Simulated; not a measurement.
Values are calculated unless marked as measured or tabulated.
Species: Po3+. Configuration: [Hg] 6p1.

Level of theory: Dirac Kohn-Sham, LDA (Slater exchange, Perdew-Zunger correlation), spin-unpolarised, spherical densities, finite nucleus; open shells fill j = l - 1/2 first; Fermi nuclear charge, rms radius 5.5628 fm (a radial shooting solver on a logarithmic mesh with Libxc functionals).

Energy parts (hartree):
| part | energy |
|---|---|
| total | -22226.7574 |
| kinetic | 26072.9328 |
| electron-nucleus | -56343.8793 |
| Hartree | 8438.4639 |
| exchange-correlation | -394.2749 |

Orbitals (lengths in bohr, moments of r in powers of bohr; r(90%) holds 90 % of the orbital's charge):
orbital	occ.	eigenvalue (hartree)	<1/r>	<r^2>	r(90%)	<r^4>	small-component weight
1s1/2	2	-3417.407	105.0	0.0003362	0.0286	3.146e-07	1.03e-01
2s1/2	2	-617.1990	26.09	0.005025	0.102	0.00004459	2.39e-02
2p1/2	2	-593.8143	26.07	0.003519	0.0887	0.00002608	2.40e-02
2p3/2	4	-503.6485	20.52	0.004697	0.101	0.00004329	2.10e-02
3s1/2	2	-150.5661	9.560	0.03254	0.248	0.001604	8.07e-03
3p1/2	2	-139.8835	9.479	0.02947	0.240	0.001381	8.03e-03
3p3/2	4	-119.6304	8.022	0.03576	0.263	0.002003	7.14e-03
3d3/2	4	-101.9916	7.926	0.02717	0.237	0.001302	7.04e-03
3d5/2	6	-97.71058	7.607	0.02886	0.243	0.001453	6.80e-03
4s1/2	2	-35.79397	4.073	0.1549	0.531	0.03459	2.82e-03
4p1/2	2	-31.11436	3.967	0.1564	0.538	0.03613	2.72e-03
4p3/2	4	-26.08001	3.460	0.1870	0.587	0.05144	2.38e-03
4d3/2	4	-18.43281	3.269	0.1923	0.607	0.05802	2.17e-03
4d5/2	6	-17.49305	3.157	0.2027	0.623	0.06433	2.09e-03
4f5/2	6	-7.53518	2.837	0.2162	0.673	0.08909	1.73e-03
5s1/2	2	-7.35322	1.723	0.7337	1.15	0.7694	7.95e-04
4f7/2	8	-7.31527	2.794	0.2222	0.682	0.09413	1.70e-03
5p1/2	2	-5.69636	1.605	0.8291	1.23	1.007	7.07e-04
5p3/2	4	-4.68829	1.418	1.008	1.36	1.495	5.96e-04
5d3/2	4	-2.34377	1.151	1.502	1.70	3.636	4.08e-04
5d5/2	6	-2.21472	1.110	1.604	1.76	4.156	3.84e-04
6s1/2	2	-1.60354	0.6712	4.159	2.75	24.90	1.55e-04
6p1/2	1	-1.20479	0.5815	5.433	3.17	43.17	1.18e-04
6p3/2	0	-1.06936	0.5238	6.539	3.46	61.98	9.95e-05
7s1/2	0	-0.60430	0.3173	18.43	5.71	469.0	4.53e-05
5f5/2	0	-0.44042	0.4069	11.65	4.96	245.4	5.11e-05
5f7/2	0	-0.43784	0.4014	11.87	5.00	253.6	4.96e-05

The highest occupied level is 6p1/2 at -32.784 eV. The electron density at the nucleus is 3.203e+06 e/bohr^3.

The calculation behind this took 0.18 s on one thread (processor not recorded).
